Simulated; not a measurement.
The erbium ion Er66+, 2 electrons, occupied as [He] (the NIST ground configuration).

All-electron calculation, scalar-relativistic Kohn-Sham, SCAN, spin-polarised, spherical densities, finite nucleus; meta-GGA in the generalised Kohn-Sham scheme; Fermi nuclear charge, rms radius 5.2516 fm. Program: a radial shooting solver on a logarithmic mesh with Libxc functionals.

Energy parts (hartree):
part                       energy
total                  -4902.8086
kinetic                 5638.0014
electron-nucleus      -10587.3105
Hartree                   93.5741
exchange-correlation     -47.0736

Orbitals (lengths in bohr, moments of r in powers of bohr; r(max) is where P^2 peaks; r(90%) holds 90 % of the orbital's charge):
| orbital | occ. | eigenvalue (hartree) | r(90%) | <r^4> | r(max) | <1/r> |
|---|---|---|---|---|---|---|
| 1s | 2 | -2412.578 | 0.0367 | 8.373e-07 | 0.01283 | 77.86 |

The highest occupied level is 1s at -65650 eV. The electron density at the nucleus is 7.95e+05 e/bohr^3 (large components only).

Empty levels of this run are not shown, since the potential may be unsettled where no density lies.

Timing: the calculation behind this needed 0.04 s of wall time on one thread (processor not recorded).
